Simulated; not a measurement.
Program: an electronic-structure code.

The input (input.yaml):

```yaml
crystal:
  lattice:
    - [7.398, 0.0, 0.0]
    - [-3.699, 6.406856, 0.0]
    - [0.0, 0.0, 13.0]
  atoms:
    - { symbol: C, position: [0.00669131, 0.00387066, 0.07107903] }
    - { symbol: C, position: [0.22965849, 0.11488722, 0.06865882] }
    - { symbol: C, position: [0.00756814, 0.33556208, 0.07126243] }
    - { symbol: C, position: [0.22778087, 0.44624709, 0.07132577] }
    - { symbol: C, position: [0.00567341, 0.66691759, 0.06868907] }
    - { symbol: C, position: [0.22862267, 0.77791185, 0.07115082] }
    - { symbol: C, position: [0.34159523, 0.00386737, 0.07109858] }
    - { symbol: C, position: [0.55905967, 0.11452744, 0.07648975] }
    - { symbol: C, position: [0.33982853, 0.33522032, 0.0713279] }
    - { symbol: C, position: [0.56290124, 0.44622928, 0.07130298] }
    - { symbol: C, position: [0.33538999, 0.66723564, 0.07661707] }
    - { symbol: C, position: [0.55981027, 0.77515082, 0.09798316] }
    - { symbol: C, position: [0.67553163, 0.0066172, 0.09785219] }
    - { symbol: C, position: [0.89989922, 0.11454225, 0.07647977] }
    - { symbol: C, position: [0.67242662, 0.33554275, 0.07125804] }
    - { symbol: C, position: [0.8955045, 0.44657219, 0.07131427] }
    - { symbol: C, position: [0.6762642, 0.66723413, 0.07657683] }
    - { symbol: C, position: [0.89371287, 0.77792326, 0.07111425] }
    - { symbol: S, position: [0.61780982, 0.89109807, 0.23380427] }
magnetization:
  spin_polarized: true
basis:
  ecutwfc: 420.0
kpoints:
  mp_grid: { grid: [2, 2, 1] }
hamiltonian:
  xc: pbe
  dispersion: d3bj
scf:
  occupations: { method: fermi_dirac, width: 0.05 }
  lower_state_search: "off"
  max_iter: 86
neb:
  images: 5
  f_tol: 0.05
  initial_path: idpp
  max_iterations: 8
  final_atoms:
    - { symbol: C, position: [0.00567341, 0.00025092, 0.06868907] }
    - { symbol: C, position: [0.22862267, 0.11124518, 0.07115082] }
    - { symbol: C, position: [0.00669131, 0.33720399, 0.07107903] }
    - { symbol: C, position: [0.22965849, 0.44822055, 0.06865882] }
    - { symbol: C, position: [0.00756814, 0.66889541, 0.07126243] }
    - { symbol: C, position: [0.22778087, 0.77958042, 0.07132577] }
    - { symbol: C, position: [0.33538999, 0.00056897, 0.07661707] }
    - { symbol: C, position: [0.55981027, 0.10848415, 0.09798316] }
    - { symbol: C, position: [0.34159523, 0.3372007, 0.07109858] }
    - { symbol: C, position: [0.55905967, 0.44786077, 0.07648975] }
    - { symbol: C, position: [0.33982853, 0.66855365, 0.0713279] }
    - { symbol: C, position: [0.56290124, 0.77956261, 0.07130298] }
    - { symbol: C, position: [0.6762642, 0.00056746, 0.07657683] }
    - { symbol: C, position: [0.89371287, 0.11125659, 0.07111425] }
    - { symbol: C, position: [0.67553163, 0.33995053, 0.09785219] }
    - { symbol: C, position: [0.89989922, 0.44787558, 0.07647977] }
    - { symbol: C, position: [0.67242662, 0.66887608, 0.07125804] }
    - { symbol: C, position: [0.8955045, 0.77990552, 0.07131427] }
    - { symbol: S, position: [0.61780982, 1.2244314, 0.23380427] }
  order_check: true
  optimiser: quickmin
```

Run as:

```bash
$ dft run input.yaml --threads 2 --pin off --max-ram 5120MiB --backend cpu --events-out ev --progress --plain --runs-dir out
```

Q: Does this input run?

A: The input was rejected before any iteration.

```
Error: YAML parse error: error: line 65 column 14: unknown variant `quickmin`, expected one of quadratic_models, fire, lbfgs
  --> <input>:65:14
   |
63 |     - { symbol: S, position: [0.61780982, 1.2244314, 0.23380427] }
64 |   order_check: true
65 |   optimiser: quickmin
   |              ^ unknown variant `quickmin`, expected one of quadratic_models, fire, lbfgs
66 | checkpoint: { write: ck, compress: false, write_wavefunctions: false, write_ev…
```

Timing: the PBE-D3(BJ) path search behind this (19 atoms in its input) lasted 0.03 s of wall time on 2 threads of Arm Neoverse V2. The host was shared with other jobs. The program was a development build.
